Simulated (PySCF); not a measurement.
## Levels of Po⁵⁺ from EOM-EA-GCCSD

Reference: closed-shell Po⁶⁺, [Xe] 4f14 5d10; one electron is added. Calculated with PySCF 2.14, two-component X2C-1e with screened spin-orbit coupling, x2c-TZVPPall-2c with one added diffuse shell each of s, p, d, f type (12s12p10d4f, 126 functions); frozen [Kr] 4d10 4f14; the 24 highest virtual spinors dropped; of the others 110 kept and the rest restored at second order. No Breit or QED terms. Binding energies in eV.

```
level  Koopmans  second order  EOM-CCSD
6s1/2    68.964        70.864    70.689
6p1/2    56.999        58.472    58.355
6p3/2    52.759        54.065    53.970
6d3/2    37.497        38.140    38.075
6d5/2    36.946        37.564    37.505
7s1/2    35.137        35.740    35.686
5f7/2    34.408        34.676    34.782
5f5/2    34.344        34.649    34.836
```

Electric-dipole lines between these computed levels:

| lower | upper | ΔE (eV) | vacuum wavelength (nm) |
| --- | --- | --- | --- |
| 6s1/2 | 6p1/2 | 12.334 | 100.5 |
| 6s1/2 | 6p3/2 | 16.718 | 74.16 |
| 6p1/2 | 6d3/2 | 20.280 | 61.13 |
| 6p1/2 | 7s1/2 | 22.669 | 54.69 |
| 6p3/2 | 6d3/2 | 15.896 | 78.00 |
| 6p3/2 | 6d5/2 | 16.465 | 75.30 |
| 6p3/2 | 7s1/2 | 18.284 | 67.81 |
| 6d3/2 | 5f5/2 | 3.239 | 382.8 |
| 6d5/2 | 5f7/2 | 2.723 | 455.3 |
| 6d5/2 | 5f5/2 | 2.669 | 464.5 |

For comparison, the ionisation energy of Po⁵⁺ is 69.1 ± 2 eV (theoretical estimate listed by NIST; NIST Atomic Spectra Database, ionization energies).

The highest levels are limited by the diffuse functions of the basis.

Run time: the PySCF run behind this took 73 s (wall time) on 4 threads of Arm Neoverse V2. The host was shared, so the time is rough. Work shared with other runs, such as the integrals, isn't counted.
